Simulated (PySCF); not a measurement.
# How methods differ on the ionisation energy of Rn⁷⁴⁺

Rn⁷⁴⁺ [Ne] 3s2 (1S) → Rn⁷⁵⁺ [Ne] 3s1 (2S), as a difference of total energies. Computed with PySCF 2.14 in an uncontracted even-tempered set (16 s from 25 bohr⁻², ratio 2.5; 10 p from 33 bohr⁻², ratio 2.5; 4 d from 120 bohr⁻², ratio 2.7; 4 f from 180 bohr⁻², ratio 2.7), with the non-relativistic Hamiltonian (point nucleus). Correlated levels: outer shells: 1s2 frozen; virtual orbitals above 40 to 60 times the deepest correlated orbital energy dropped. The calculations carry no spin-orbit coupling.

| method | ionisation energy (eV) |
| --- | --- |
| UHF | 9077.3 |
| MP2 (outer shells) | 9083.5 |
| SCS-MP2 (outer shells) | 9084.4 |
| CCSD (outer shells) | 9086.0 |
| CCSD(T) (outer shells) | 9086.1 |

Q: How much does correlation contribute at CCSD(T) (outer shells)?

A: 9086.1 − (9077.3) = 8.8 eV, measured against UHF.

The gap to the reference is mostly relativistic.

For comparison: 10120 ± 90 eV (theoretical estimate listed by NIST; NIST Atomic Spectra Database, ionization energies).
